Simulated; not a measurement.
Consider the formal exchange of groups at the Si–Cl bond: `S[SiH](Cl)[SeH]` + CH₄ → `C[SiH](S)[SeH]` + HCl.

Computed with an electronic-structure code on PBE0-D4/def2-TZVP structures; ΔE is electronic, products minus reactants. CBS: MP2 limit from def2 TZ/QZ plus the TZ coupled-cluster correction, frozen cores. This one scheme is used for every species. For Se outer-core shells are correlated without core-valence functions, which leaves a few kJ/mol of doubt a bond. Scalar relativity is left out up to krypton. Each species was taken in one conformer, which may not be the lowest.

`S[SiH](Cl)[SeH]`:

Z-matrix (Å, degrees):
```
Si
Cl 1 2.049
Se 1 2.263 2 113.6
S 1 2.123 2 104.0 3 -123.2
H 1 1.479 2 107.9 3 115.5
H 3 1.469 1 92.2 2 -69.1
H 4 1.345 1 93.2 2 172.0
```

CH₄:

```xyz
5

C     0.000    0.000    0.000
H     0.591   -0.783   -0.474
H     0.154    0.941   -0.528
H     0.311    0.111    1.039
H    -1.055   -0.269   -0.037
```

`C[SiH](S)[SeH]`:

Cartesian coordinates in Å:
```
C 1.219 0.398 -0.085
Si -0.361 -0.432 0.449
S -1.382 -1.273 -1.234
Se -1.827 0.978 1.467
H 1.719 0.839 0.781
H 1.014 1.187 -0.810
H 1.896 -0.327 -0.544
H -0.088 -1.453 1.492
H -0.265 -1.764 -1.801
H -1.925 1.845 0.285
```

HCl:

Cartesian coordinates in Å:
```
Cl -0.580 0.224 0.150
H 0.580 -0.224 -0.150
```

```tsv
species	MP2/CBS(def2) energy (Eh)
`S[SiH](Cl)[SeH]`	-3549.16768
CH₄	-40.43551
`C[SiH](S)[SeH]`	-3129.21133
HCl	-460.35267
```

Work out ΔE.

ΔE = (-3129.21133) + (-460.35267) − (-3549.16768) − (-40.43551) = 0.03919 Eh = +102.9 kJ/mol. CCSD(T)/CBS gives +97.3 kJ/mol.

Largest T1 diagnostic among the species: 0.010.

In def2-TZVPP, CCSD(T) changes the Hartree–Fock value by −10.0 kJ/mol (the triples alone add +0.2 kJ/mol) and MP2 changes it by −4.4 kJ/mol.

Wall times of runs on species here (2 to 10 atoms): PBE0-D4/def2-TZVP vibrational analysis (3 runs), 1.5 s to 2 min each; PBE0-D4/def2-TZVPP single point (4 runs), 0.2 to 4.2 s each; PBE0-D4/def2-TZVP relaxation (4 runs), 0.65 to 40 s each; CCSD(T)/def2-TZVPP single point (4 runs), 0.25 s to 3 min each. They ran on 2 to 4 threads of Arm Neoverse V1 or Arm Neoverse V2 (where recorded). Some hosts were shared, and the program was a development build.
